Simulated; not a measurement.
Reactions of AlFGeH6Si (`[F][GeH]([AlH2])[SiH3]`).

Isolated molecules relaxed with PBE0-D4/def2-TZVP; ΔE leaves out vibrations. CBS: MP2 limit from def2 TZ/QZ plus the TZ coupled-cluster correction, frozen cores. This one scheme is used for every species, atoms too. DFT in def2-TZVPP. No spin–orbit coupling; open shells (•) take unrestricted orbitals. Spin–orbit coupling would lower the free atoms: a little for Al, F, Si; clearly for Ge. def2 core potentials past Kr. For Ge, Sn outer-core shells are correlated without core-valence functions, so the limit isn't a true one: a few kJ/mol of doubt a bond, and 10 to 20 or more in all where bonds break to atoms. Scalar relativity is left out up to krypton. One conformer a species, not always the lowest.

```
                                                                                  reaction  CCSD(T)/CBS(def2) (kJ/mol)
 `[F][GeH]([AlH2])[SiH3]` + `C[CH2][AlH][OH]` → `C[CH2][AlH][O][SiH3]` + `[F][GeH2][AlH2]`                           ?
                                         `[F][GeH]([AlH2])[SiH3]` → `F[SiH]([AlH2])[GeH3]`                         -44
                     `[F][GeH]([AlH2])[SiH3]` + `NCS` → `[AlH2][NH]CS` + `[F][GeH2][SiH3]`                         -80
                                    `[F][GeH]([AlH2])[SiH3]` → `[AlH2][SiH3]` + `[F][GeH]`                         151
                                   `[F][GeH]([AlH2])[SiH3]` → `[F][GeH2][AlH2]` + `[SiH2]`                         256
                  `[F][GeH]([AlH2])[SiH3]` + `C#CSC` → `CSC#[C][AlH2]` + `[F][GeH2][SiH3]`                           ?
`[F][GeH]([AlH2])[SiH3]` + `[CH3][SnH2][Cl]` → `[SiH3][CH2][SnH2][Cl]` + `[F][GeH2][AlH2]`                          16
                          `[F][GeH]([AlH2])[SiH3]` + CH₃OH → `C[O][GeH]([F])[AlH2]` + SiH₄                         -30
        `[F][GeH]([AlH2])[SiH3]` + `N[SiH](N)Cl` → `N[SiH](Cl)N[SiH3]` + `[F][GeH2][AlH2]`                         -34
                                    `[F][GeH]([AlH2])[SiH3]` → Al• + F• + Ge• + 6 H• + Si•                           ?
```

Q: Fill in the missing values. (An estimate is asked.)

A: The calculation gave: `[F][GeH]([AlH2])[SiH3]` + `C[CH2][AlH][OH]` → `C[CH2][AlH][O][SiH3]` + `[F][GeH2][AlH2]`: -89.9 kJ/mol; `[F][GeH]([AlH2])[SiH3]` + `C#CSC` → `CSC#[C][AlH2]` + `[F][GeH2][SiH3]`: -48.2 kJ/mol; `[F][GeH]([AlH2])[SiH3]` → Al• + F• + Ge• + 6 H• + Si•: +2760.8 kJ/mol.

Largest T1 diagnostic: 0.018, for Al•.

Wall-clock times of runs on species here (3 to 14 atoms): PBE0-D4/def2-TZVPP single point (20 runs), 0.25 to 5.5 s each on 2 to 4 threads; PBE0-D4/def2-TZVP relaxation (20 runs), 1.3 to 90 s each on 2 to 4 threads; CCSD(T)/def2-TZVPP single point (20 runs), 0.35 s to 8.8 min each on 2 to 4 threads, plus one NVIDIA H100 GPU for one of the runs; PBE0-D4/def2-TZVP vibrational analysis (16 runs), 0.9 s to 3.3 min each on 2 to 4 threads. They ran on various AMD EPYC, Arm Neoverse and Intel Xeon processors (where recorded). Some hosts and some GPUs were shared, and the program was a development build.
